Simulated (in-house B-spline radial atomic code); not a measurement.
RPA and G0W0 on LDA exchange-only: Cn⁶⁺

Configuration [Rn] 5f14 6d5 7s1, highest spin, mean-field start LDA exchange-only. Computed with a B-spline radial code for spherical atoms: all electrons, scalar-relativistic (spin-free one-electron X2C), finite nucleus, each spin shell either full or empty, empty states to l = 9 with an (l + 1/2)⁻⁴ tail; G0W0 by contour deformation at full frequency.

The configuration is carried over from the isoelectronic series.

Without the two-electron picture change, the correlation of inner shells comes somewhat too large for so heavy an element.

Command:
```bash
python run_gw.py task.json out
```
Settings (radii: box in bohr, nucleus in fm):
```
Z                        112
electrons                106
configuration            [Rn] 5f14 6d5 7s1
hamiltonian              x2c
method                   lda,
lmax                     9
rms_radius               6.07159
spin_polarised           True
box_radius               9.29
intervals                65
ion_configuration        [Rn] 5f14 6d5
```

Cost of the run: 48 s on 1 thread of Arm Neoverse N1, on a shared host.

Energies (hartree):

```csv
term,value
mean-field total,-46978.19620
Hartree-Fock functional on these orbitals,-47001.25590
direct second order,-11.816
second-order exchange,2.8497
SOSEX correction,2.7132
```

Question: What is the RPA correlation energy, and what remains with SOSEX?

Answer: RPA gives -10.492 hartree (-2.69 eV per electron); RPA + SOSEX gives -7.7791, and the second-order doubles -8.9665 hartree (no singles). RPA lacks exchange-type terms and so overcorrelates at short range.

Quasi-particle levels (eV):

```tsv
level	occupied	mean field	Σx - vxc	Σc	QP weight	G0W0
7s up	yes	-74.74	-5.45	?	?	?
6d up	yes	-82.42	-9.19	-0.44	0.960	-92.05
6p down	yes	-138.45	-11.87	-0.13	0.944	-150.45
6d down	no	-76.97	7.49	-3.48	0.963	-72.96
```

G0W0 = mean field + (Σx - vxc) + Σc, with Σc (partial-wave tail included) taken at the quasi-particle energy. Only the outer levels were computed. Levels of low weight are left out.

Question: Where does G0W0 put 7s up?

Answer: At -81.91 eV, with Σc = -1.72 eV and a quasi-particle weight of 0.972.

Question: What does it cost to remove one electron (to [Rn] 5f14 6d5) by differences of total energies, each species on its own start (correlation terms add to the Hartree-Fock functional)?

Answer: LDA exchange-only 80.36 eV, Hartree-Fock functional 79.62 eV, + RPA 81.51 eV, + RPA + SOSEX 80.95 eV, + second order 82.12 eV.
